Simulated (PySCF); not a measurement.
## Am⁵¹⁺: ionisation energy

Am⁵¹⁺ [Kr] 4d8 (3F) → Am⁵²⁺ [Kr] 4d7 (4F), as a difference of total energies. Calculation: PySCF 2.14, in an uncontracted even-tempered set (18 s from 6.9 bohr⁻², ratio 2.5; 14 p from 9 bohr⁻², ratio 2.5; 8 d from 9 bohr⁻², ratio 2.5; 4 f from 42 bohr⁻², ratio 2.7; 3 g from 63 bohr⁻², ratio 2.7); the spin-free X2C one-electron Hamiltonian (Gaussian nucleus). Correlated levels: outer shells: [Ar] 3d10 frozen; virtual orbitals above 40 to 60 times the deepest correlated orbital energy dropped. The calculations carry no spin-orbit coupling.

```json
{"method": "UHF", "ionisation energy (eV)": "3046.9"}
{"method": "LDA", "ionisation energy (eV)": "3048.8"}
{"method": "PBE", "ionisation energy (eV)": "3048.9"}
{"method": "PBE0", "ionisation energy (eV)": "3048.9"}
{"method": "r2SCAN", "ionisation energy (eV)": "3049.4"}
{"method": "MP2 (outer shells)", "ionisation energy (eV)": "3047.3"}
{"method": "SCS-MP2 (outer shells)", "ionisation energy (eV)": "3047.3"}
```

Spin-orbit coupling is strong in these open shells (close to jj coupling). The scalar numbers leave it out and a first-order estimate fails, so it can dominate the gap to the real levels.

Breit and QED terms and the two-electron picture change are absent.

For comparison: 3021 ± 4 eV (theoretical estimate listed by NIST; NIST Atomic Spectra Database, ionization energies).
